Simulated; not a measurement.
```yaml
crystal:
  periodic: [false, false, false]
  atoms:
    - {symbol: O, position_ang: [-1.635875, -0.660399, 1.125086]}
    - {symbol: C, position_ang: [-0.542205, -0.842017, 1.633916]}
    - {symbol: Si, position_ang: [1.086170, -0.301328, 0.750555]}
    - {symbol: Sn, position_ang: [0.208039, 0.902132, -1.343528]}
    - {symbol: O, position_ang: [-1.364089, 0.052947, -1.966902]}
    - {symbol: H, position_ang: [-0.527232, -1.283807, 2.645735]}
    - {symbol: H, position_ang: [1.787955, -1.520505, 0.400770]}
    - {symbol: H, position_ang: [1.857157, 0.458892, 1.684855]}
    - {symbol: H, position_ang: [1.278716, 0.877993, -2.790931]}
    - {symbol: H, position_ang: [-0.079944, 2.527502, -0.962724]}
    - {symbol: H, position_ang: [-1.880669, -0.268559, -1.177074]}
basis:
  gaussian: {orbitals: def2-TZVPP}
hamiltonian: {xc: {name: wPBEh}}
scf: {max_iter: 3}
output: {forces: true}
```

```sh
$ dft run in.yaml --threads 4 --pin off --events-out ev --progress --plain --max-ram 10444MiB
```

Output, abridged:

```
Error: invalid value for `basis.gaussian`: such a run doesn't read scf.max_iter; remove what it names
```

In this input the input holds a key that doesn't belong there. The program refused the input.
